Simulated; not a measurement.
Values are calculated unless marked as measured or tabulated.
Cf+, configuration [Rn] 5f11 (not the ground configuration). Level of theory: scalar-relativistic Kohn-Sham, PBEsol, spin-polarised, spherical densities, point nucleus; open shells are filled with parallel spins first (spin-orbit coupling, left out, can overturn this in heavy ions) (a radial shooting solver on a logarithmic mesh with Libxc functionals).

Radial electron density D(r) = 4 pi r^2 rho(r):

r (bohr),D(r) (e/bohr),spin D(r)
0.002589,86.23,-0.0000596
0.003481,108.9,-0.0000703
0.004642,129.0,-0.0000753
0.006241,142.4,-0.0000715
0.008391,143.9,-0.0000612
0.01128,134.4,-0.0000641
0.01517,125.8,-0.000131
0.02039,136.3,-0.000344
0.02742,169.9,-0.000786
0.03657,195.7,-0.00127
0.04916,181.4,0.000178
0.0661,155.8,0.0150
0.08887,176.1,0.0831
0.1195,187.0,0.278
0.1606,135.7,0.603
0.216,128.2,0.765
0.2881,137.6,0.402
0.3873,80.24,-0.0113
0.5207,49.33,0.776
0.7001,44.70,2.40
0.9412,28.07,2.92
1.265,16.47,2.02
1.701,8.920,0.899
2.269,3.380,0.278
3.051,0.7845,0.0573
4.102,0.1290,0.00659
5.515,0.01853,-0.000875

D(r) has 4 maxima, at r = 0.00750, 0.0387, 0.109, 0.264 bohr, and minima at 0.0155, 0.0683, 0.190 bohr, inside which lie 1.82, 10.77, 30.25 electrons.

Timing: the calculation behind this needed 0.4 s of wall time on one thread of Arm Neoverse V2. The host was shared with other jobs, which can slow a run.
